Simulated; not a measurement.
Start from `[CH3][Sb]([CH3])[OH]` and change one atom or group to get `[CH3][SbH][OH]`.

PBE0-D4/def2-TZVP geometries, multiplicity 1. Each molecule was computed in one conformer, which needn't be the lowest.

Elements past krypton have def2 core potentials.

```csv
property,`[CH3][Sb]([CH3])[OH]`
size of the dipole moment (B3LYP/def2-TZVPP) / D,1.34
HOMO energy (PBE0/def2-TZVPP) / eV,-6.70
HOMO–LUMO gap (ωB97M-V/def2-TZVPP) / eV,9.91
HOMO–LUMO gap (PBE/def2-TZVPP) / eV,4.34
size of the dipole moment (PBE/def2-TZVPP) / D,1.14
LUMO energy (PBE0/def2-TZVPP) / eV,-0.53
```

(1) What does the change do to each property? (Estimate.)

Answers

(1) The program gave:
```json
{"property": "size of the dipole moment (B3LYP/def2-TZVPP) / D", "`[CH3][SbH][OH]`": "1.59", "shift": "0.25"}
{"property": "HOMO energy (PBE0/def2-TZVPP) / eV", "`[CH3][SbH][OH]`": "-6.98", "shift": "-0.28"}
{"property": "HOMO–LUMO gap (ωB97M-V/def2-TZVPP) / eV", "`[CH3][SbH][OH]`": "9.94", "shift": "0.03"}
{"property": "HOMO–LUMO gap (PBE/def2-TZVPP) / eV", "`[CH3][SbH][OH]`": "4.30", "shift": "-0.04"}
{"property": "size of the dipole moment (PBE/def2-TZVPP) / D", "`[CH3][SbH][OH]`": "1.39", "shift": "0.25"}
{"property": "LUMO energy (PBE0/def2-TZVPP) / eV", "`[CH3][SbH][OH]`": "-0.82", "shift": "-0.29"}
```

Dipoles are sizes alone; their direction can turn.

B3LYP here is the variant with VWN-RPA as its local correlation; programs differ in this.

Spin–orbit coupling is left out; it splits and shifts lone-pair levels of the heavy atoms by tenths of an eV.

Positive LUMOs are unbound, so they and the gaps depend on the basis.

Wall-clock times of runs on species here (8 to 11 atoms): PBE0-D4/def2-TZVPP single point (2 runs), 2.1 to 2.6 s each on 2 to 4 threads; B97M-V/def2-TZVPP single point, 9 s on 2 threads; wB97M-V/def2-TZVPP single point (2 runs), 9 to 10 s each on 2 to 4 threads; PBE0-D4/def2-TZVP relaxation (2 runs), 21 to 30 s each on 2 to 4 threads; PBE0-D4/def2-TZVP vibrational analysis, 84 s on 2 threads. The processor was Arm Neoverse V2. The hosts were shared, and the program was a development build.
